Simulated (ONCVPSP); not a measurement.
## PBE ONCV dataset for thallium (Tl), scalar-relativistic all-electron reference.

ONCVPSP 4.0.1 was run on this input:

```
# ATOM AND REFERENCE CONFIGURATION
# atsym  z   nc   nv     iexc    psfile
  Tl 81.00   11    4        4      upf
#
#   n    l    f
    1    0    2.00
    2    0    2.00
    2    1    6.00
    3    0    2.00
    3    1    6.00
    3    2   10.00
    4    0    2.00
    4    1    6.00
    4    2   10.00
    4    3   14.00
    5    0    2.00
    5    1    6.00
    5    2   10.00
    6    0    2.00
    6    1    0.50
#
# PSEUDOPOTENTIAL AND OPTIMIZATION
# lmax
    3
#
#   l,   rc,      ep,       ncon, nbas, qcut
    0    1.70    0.00    5    8    2.90
    1    1.30    0.00    4    8    9.40
    2    1.50    0.00    5   10    9.50
    3    1.80    0.06    3    6    6.20
#
# LOCAL POTENTIAL
# lloc, lpopt,  rc(5),   dvloc0
    4    4    1.05    0.00
#
# VANDERBILT-KLEINMAN-BYLANDER PROJECTORs
# l, nproj, debl
    0    2    2.60
    1    3    2.90
    2    2    2.40
    3    1    1.70
#
# MODEL CORE CHARGE
# icmod, fcfact, rcfact
    4    0.35    0.00
#
# LOG DERIVATIVE ANALYSIS
# epsh1, epsh2, depsh
   -4.00    5.00    0.02
#
# OUTPUT GRID
# rlmax, drl
    6.00    0.01
#
# TEST CONFIGURATIONS
# ncnf
    4
# nvcnf
#   n    l    f
    4
    5    1    6.00
    5    2   10.00
    6    0    2.00
    6    1    1.00
#
    4
    5    1    6.00
    5    2   10.00
    6    0    2.00
    6    1    0.00
#
    4
    5    1    6.00
    5    2   10.00
    6    0    1.00
    6    1    0.00
#
    4
    5    1    6.00
    5    2    9.00
    6    0    2.00
    6    1    1.00
#
```

Command:

```bash
oncvpsp.x < Tl.dat > Tl.out
```

Output (shortened: citation, most of the input echo, consistency checks and plot data are left out):

```
ONCVPSP  (Optimized Norm-Conservinng Vanderbilt PSeudopotential)
scalar-relativistic version 4.0.1

#   n    l    f        energy (Ha)
    1    0    2.00    -3.1472923E+03
    2    0    2.00    -5.6046351E+02
    2    1    6.00    -4.8196295E+02
    3    0    2.00    -1.3387349E+02
    3    1    6.00    -1.1128553E+02
    3    2   10.00    -8.7913623E+01
    4    0    2.00    -2.9977384E+01
    4    1    6.00    -2.2575168E+01
    4    2   10.00    -1.3906985E+01
    4    3   14.00    -4.3155054E+00
    5    0    2.00    -4.9394387E+00
    5    1    6.00    -2.9219499E+00
    5    2   10.00    -6.9432278E-01
    6    0    2.00    -4.6836773E-01
    6    1    0.50    -1.8794402E-01

Reference configufation results
  iterations    25
  all-electron total energy (Ha)   -2.02458772D+04

Begin loop to  construct optimized pseudo wave functions
and semi-local pseudopoentials for all angular momenta

   Wellstate for l =  0  n =  8
     eigenvalue =   2.1316
     asymptotic potential =   2.6316
     half-point radius =  3.8162

Calculating optimized projector #   1

 for l=   0

    Fraction of norm inside rc  0.177040
    Optimizing pswf for qcut=   2.91 a_B^-1,  ecut=   4.22 Ha

optimize: ERROR ps0norm > uunorm, code will stop
```

The run stopped because the continuity conditions at rc already need more norm inside rc than the all-electron wave has, so norm conservation cannot be met.

The run took about 0.45 s on one core of a shared server CPU.
